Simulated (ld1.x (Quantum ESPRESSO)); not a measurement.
**nitrogen: TM pseudisation with LDA (PZ), scalar-relativistic reference atom.**

ld1.x (Quantum ESPRESSO) 7.5 input, shortened:

```
&input
   title='N', zed=7., rel=1, dft='PZ', iswitch=3,
   config='[He] 2s2 2p2.75 3d-2'
 /
 &inputp
   pseudotype=2, tm=.true., lloc=-1, rcloc=1.00,
   nlcc=.true., new_core_ps=.true., rcore=0.35
 /
3
2S  1  0   2.00   0.00  0.65  0.65  0.0
2P  2  1   2.75   0.00  2.35  2.35  0.0
3D  3  2  -2.00   0.35  1.90  1.90  0.0
 &test
   configts(1)='2s2 2p2.75'
 /
```

Problem. Does the generator finish with these settings?

Solution. Yes, a potential is produced and its reference levels are reproduced.

Problem. Estimate the cutoffs (Ry, on a coarse ladder) from which the occupation-weighted sum of valence levels, in a spherical-Bessel basis at the reference potential, stays within 10 and 1 mRy of its value at 400 Ry.

Solution. 180 Ry and over 300 Ry.

Problem. What does a ghost test show?

Solution. No extra level below or beside the all-electron valence levels (s, p, d, f tested).

Problem. Which valence shell sets the plane-wave cutoff?

Solution. 2s: its level needs over 300 Ry to come within 1 mRy, against 30 Ry for 2p.

Problem. Tests: 2s2 2p3; 2s2 2p2; 2s2 2p1; 2s1 2p4; 2s1 2p3; 2s1 2p0; 2s2 2p0. Which has the largest error in its energy relative to the reference configuration, and how large is it?

Solution. 2s1 2p0, with +4228 meV (all-electron minus pseudo) on +165.15 eV.

The calculation behind this needed 0.73 s of wall time on one thread (processor not recorded).
